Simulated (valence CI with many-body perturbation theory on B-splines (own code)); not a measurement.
Valence orbitals of Ac68+

Calculated by configuration interaction combined with many-body perturbation theory (CI+MBPT): three valence electrons over a frozen Dirac-Fock core [Ar], radial functions for each j: 9 s, 9 p, 10 d, 8 f, 5 g, 3 h, 1 i, with the one-electron correlation potential Σ1, the two-electron term Σ2, the three-electron term Σ3, Breit, model QED; selected CI, second order for the rest (own B-spline code, finite nucleus).

The last digits are not significant, and no measured levels were compared; by estimate large intervals hold to a few tenths of a per cent, small ones and those within an open d or f shell to about a per cent. The list stops below the first excitations out of the core. Only levels of the ground parity were solved; by the run's estimate the other parity begins above the list, which can be wrong where configurations are misplaced.

These are the spectroscopic orbitals of the CI (the correlating ones are not listed), shaped by the core and the other valence electrons. h is the expectation value of the core's Dirac-Fock operator, without the valence repulsion; Σ1 is computed up to l = 3 at one energy for each symmetry, that of its lowest orbital but kept below the first core excitation, so for empty shells it is not the orbital's own correlation shift; Breit and QED include the response of the core.

| Orbital | h (hartree) | Σ1 (cm⁻¹) | Breit (cm⁻¹) | QED (cm⁻¹) | ⟨r⟩ (bohr) |
| --- | --- | --- | --- | --- | --- |
| 4s1/2 | -191.5 | -9351 | 35610 | 28321 | 0.2829 |
| 5s1/2 | -117.73 | -3584 | 16928 | 13852 | 0.4599 |
| 6s1/2 | -79.647 | -1799 | 9206 | 7735 | 0.6809 |
| 4p1/2 | -187.23 | -11972 | 56960 | 3235 | 0.2758 |
| 5p1/2 | -115.61 | -4325 | 27627 | 1616 | 0.4549 |
| 6p1/2 | -78.448 | -2138 | 15075 | 913 | 0.6780 |
| 4p3/2 | -175.09 | -10501 | 29761 | 4895 | 0.2965 |
| 5p3/2 | -109.66 | -4046 | 14766 | 2468 | 0.4807 |
| 6p3/2 | -75.097 | -2045 | 9341 | 1405 | 0.7090 |
| 3d3/2 | -312.04 | -23166 | 66295 | -3803 | 0.1305 |
| 4d3/2 | -169.52 | -12083 | 25955 | -1033 | 0.2768 |
| 5d3/2 | -106.96 | -4666 | 12712 | -447 | 0.4649 |
| 3d5/2 | -305.2 | -19681 | 36079 | -203 | 0.1349 |
| 4d5/2 | -166.84 | -11014 | 14057 | 285 | 0.2822 |
| 5d5/2 | -105.62 | -4165 | 6833 | 203 | 0.4716 |
| 4f5/2 | -162.01 | -30992 | 4890 | -1019 | 0.2474 |
| 5f5/2 | -103.37 | -11722 | 2121 | -475 | 0.4398 |
| 4f7/2 | -160.97 | -22180 | 980 | -380 | 0.2500 |
| 5f7/2 | -102.82 | -8490 | 590 | -150 | 0.4429 |
| 5g7/2 | -101.52 |  | 492 | -166 | 0.3927 |
| 5g9/2 | -101.24 |  | -10.1 | 1.2 | 0.3945 |

Among the shells of the start configuration 3d3, Σ1 is largest in size for 3d3/2, where it is 0.034 % of h.

Lowest root of each symmetry, sizes in configuration state functions:

| J | Parity | Roots | Reference | Variational | Second order | Change by selected CI (cm⁻¹) | Change by second order (cm⁻¹) |
| --- | --- | --- | --- | --- | --- | --- | --- |
| 1/2 | even | 2 | 43 | 3398 | 818 | -7203 | -1 |
| 3/2 | even | 3 | 71 | 5780 | 1782 | -7462 | -1 |
| 5/2 | even | 3 | 79 | 6935 | 2502 | -5377 | -1 |
| 7/2 | even | 2 | 66 | 7060 | 2615 | -6494 | -2 |
| 9/2 | even | 2 | 49 | 6626 | 2033 | -6292 | -1 |

Cost: the calculation behind this took 33 s of wall time on one thread of Arm Neoverse V1. The host was shared with other jobs, which can slow a run.
